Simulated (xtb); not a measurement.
C6H7, charge +1, singlet, geometry from GFN2-xTB (a state made from the parent by changing its charge); GFN1-xTB run with xtb.

The xtb input:
```
$ xtb mol.xyz --gfn 1 --chrg 1 --grad --json

# file mol.xyz
13

C     -0.01515903    -1.21919119    -0.24620081
C      1.22176268    -0.94216196    -0.24474904
C      1.29338382     0.57718316    -0.19479890
C      0.24647538     1.28980862     0.18217952
C     -1.07919537     0.70105320     0.52124576
C     -1.31864262    -0.71740437    -0.14373502
H      2.13142724    -1.50738160    -0.28876970
H      2.26012098     0.96916819    -0.46559405
H      0.34344149     2.35908445     0.32018135
H     -1.89358271     1.33284049     0.16184182
H     -1.16426677     0.65055858     1.61181948
H     -1.81210227    -0.65192459    -1.11806823
H     -1.95678691    -1.28807024     0.53494007
```

What the program printed (banner, timings and long lists left out):

```
   ID    Z sym.   atoms
    1    6 C      1-6
    2    1 H      7-13

           -------------------------------------------------
          |                Calculation Setup                |
           -------------------------------------------------

           -------------------------------------------------
          |                 G F N 1 - x T B                 |
           -------------------------------------------------

          ...................................................
          :                      SETUP                      :
          :.................................................:
          :  # basis functions                  38          :
          :  # atomic orbitals                  38          :
          :  # shells                           26          :
          :  # electrons                        30          :
          :  # halogen bonds                     0          :
          :  max. iterations                   250          :
          :  Hamiltonian                  GFN1-xTB          :
          :  restarted?                      false          :
          :  GBSA solvation                  false          :
          :  PC potential                    false          :
          :  electronic temp.          300.0000000     K    :
          :  accuracy                    1.0000000          :
          :  -> integral cutoff          0.2500000E+02      :
          :  -> integral neglect         0.1000000E-07      :
          :  -> SCF convergence          0.1000000E-05 Eh   :
          :  -> wf. convergence          0.2000000E-04 e    :
          :  Broyden damping             0.4000000          :
          :  net charge                          1          :
          :  unpaired electrons                  0          :
          ...................................................

 iter      E             dE          RMSdq      gap      omega  full diag
   1    -16.1021209 -0.161021E+02  0.882E+00    2.39       0.0  T
   2    -16.1498415 -0.477207E-01  0.525E+00    1.46       1.0  T
   3    -16.1113130  0.385285E-01  0.255E+00    2.46       1.0  T
   4    -16.1644287 -0.531157E-01  0.231E-01    1.83       1.0  T
   5    -16.1647841 -0.355369E-03  0.663E-02    1.77       1.0  T
   6    -16.1648473 -0.632592E-04  0.887E-03    1.78       3.1  T
   7    -16.1648483 -0.984746E-06  0.406E-03    1.78       6.8  T
   8    -16.1648484 -0.791657E-07  0.939E-04    1.78      29.5  T
[...]
         :: total energy             -15.861863774898 Eh    ::
[...]
     2C     0.02274 -0.03122   1.076  2.901  0.000
     3C     0.02107 -0.03574   1.079  2.900  0.000
     4C    -0.00302 -0.06329   1.077  2.926  0.000
     5C    -0.01012 -0.11415   1.056  2.954  0.000
     6C    -0.02051 -0.12185   1.041  2.980  0.000
     7H     0.14222  0.19854   0.858  0.000  0.000
     8H     0.11322  0.16964   0.887  0.000  0.000
     9H     0.11541  0.17162   0.885  0.000  0.000
    10H     0.10561  0.16072   0.894  0.000  0.000
    11H     0.09392  0.14890   0.906  0.000  0.000
    12H     0.10573  0.16064   0.894  0.000  0.000
    13H     0.12789  0.18304   0.872  0.000  0.000

Wiberg/Mayer (AO) data.
largest (>0.10) Wiberg bond orders for each atom

 ---------------------------------------------------------------------------
     #   Z sym  total        # sym  WBO       # sym  WBO       # sym  WBO
 ---------------------------------------------------------------------------
     1   6 C    3.753 --     2 C    2.082     6 C    1.212     3 C    0.150
                             5 C    0.104
     2   6 C    3.973 --     1 C    2.082     7 H    0.929     3 C    0.841
     3   6 C    3.940 --     4 C    1.902     8 H    0.939     2 C    0.841
                             1 C    0.150
     4   6 C    3.988 --     3 C    1.902     5 C    1.043     9 H    0.931
     5   6 C    3.967 --     4 C    1.043    11 H    0.953    10 H    0.940
                             6 C    0.842     1 C    0.104
     6   6 C    3.979 --     1 C    1.212    12 H    0.939    13 H    0.913
                             5 C    0.842
     7   1 H    0.978 --     2 C    0.929
     8   1 H    0.987 --     3 C    0.939
     9   1 H    0.986 --     4 C    0.931
    10   1 H    0.993 --     5 C    0.940
    11   1 H    0.993 --     5 C    0.953
    12   1 H    0.993 --     6 C    0.939
    13   1 H    0.987 --     6 C    0.913
 ---------------------------------------------------------------------------

Topologies differ in total number of bonds
Writing topology from bond orders to xtbtopo.mol

 dipole moment from electron density (au)
     X       Y       Z
  -0.1480  -0.3567  -0.0015  total (Debye):    0.982

           -------------------------------------------------
          | TOTAL ENERGY              -15.861863774898 Eh   |
          | GRADIENT NORM               0.011224668561 Eh/α |
          | HOMO-LUMO GAP               1.780767911826 eV   |
           -------------------------------------------------

normal termination of xtb
```
